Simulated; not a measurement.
Results of a calculation; reference values are marked as such.
Neutral dysprosium, 66 electrons, occupied as [Kr] 4d10 4f10 5s1 5p6 6s2 7s1 (not the ground configuration). Level of theory: scalar-relativistic Kohn-Sham, PBE, spin-polarised, spherical densities, point nucleus; open shells are filled with parallel spins first (spin-orbit coupling, left out, can overturn this in heavy ions) (a radial shooting solver on a logarithmic mesh with Libxc functionals).

Normalised radial functions P(r) = r R(r), r in bohr:

```
   r/bohr * 5p down, o 4f up, + 6s down (the largest magnitude, 1.09, reaches the edge; | marks zero, & curves that meet)
0.0008972                             &
 0.001473                             &+
 0.002439                             &+
 0.004037                             &+
  0.00663                             o&
  0.01097                             o&
  0.01817                             o+ *
  0.02983                             &    *
  0.04938                           + o    *
  0.08109                            +|o*
   0.1342                       *     | +  o
   0.2222                        *    | +          o
   0.3649                         +   |        *              o
    0.604                             +    *                     o
   0.9998           *                 |       +          o
    1.642        *                  + |        o
    2.718              +       *      |  o
    4.463                  +         *o
    7.387                           + &
    12.23                             &
    20.08                             &
```

5p down: eigenvalue -32.280 eV, 3 radial nodes at r = 0.0911, 0.267, 0.674 bohr, <r> = 1.52 bohr, 90 % of the charge inside 2.23 bohr. 4f up: eigenvalue -13.690 eV, 0 radial nodes, <r> = 0.834 bohr, 90 % of the charge inside 1.44 bohr. 6s down: eigenvalue -7.105 eV, 5 radial nodes at r = 0.0256, 0.101, 0.263, 0.612, 1.55 bohr, <r> = 3.54 bohr, 90 % of the charge inside 5.15 bohr.

Timing: the run behind this took 0.37 s of wall time on one thread (processor not recorded).
